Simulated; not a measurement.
Reactions of C3H4BFO, SMILES `BC(F)OC#C`.

Gas-phase electronic energies from the program, PBE0-D4/def2-TZVP geometries. CBS: MP2 limit from def2 TZ/QZ plus the TZ coupled-cluster correction, frozen cores. This one scheme is used for every species. For Se outer-core shells are correlated without core-valence functions, which leaves a few kJ/mol of doubt a bond. Scalar relativity is left out up to krypton. Each species was taken in one conformer, which may not be the lowest. Close contacts that the SMILES don't draw, and that count in the energies: F···B 1.84 Å in `B[SiH2][SiH2]CF`.

Q: Order these by ΔE at CCSD(T)/CBS, lowest first. (An estimate is asked.)
A. `BC(F)OC#C` + `C=CNC` → `BN(C)C=C` + `C#COCF`
B. `BC(F)OC#C` + `CC(O)[SeH]` → `B[Se]C(C)O` + `C#COCF`
C. `BC(F)OC#C` + `CCl` → `BC(F)CCl` + `C#CO`
D. `BC(F)OC#C` + `C#C[SiH2]O` → `BO[SiH2]C#C` + `C#COCF`
E. `BC(F)OC#C` + `FC[SiH2][SiH3]` → `B[SiH2][SiH2]CF` + `C#COCF`
F. `BC(F)OC#C` + `[SiH3]S` → `BS[SiH3]` + `C#COCF`

A: A (-1.83 eV), D (-1.55 eV), B (-1.31 eV), F (-1.11 eV), C (-0.37 eV), E (-0.11 eV).

Largest T1 diagnostic: 0.014, for `BS[SiH3]`.

Wall times of runs on species here (5 to 13 atoms): PBE0-D4/def2-TZVP relaxation (15 runs), 3.5 s to 4 min each; PBE0-D4/def2-TZVP vibrational analysis (10 runs), 10 s to 2.5 min each. They ran on 2 to 4 threads of various Arm Neoverse and Intel Xeon processors (where recorded). Some hosts were shared with other jobs. The program was a development build.
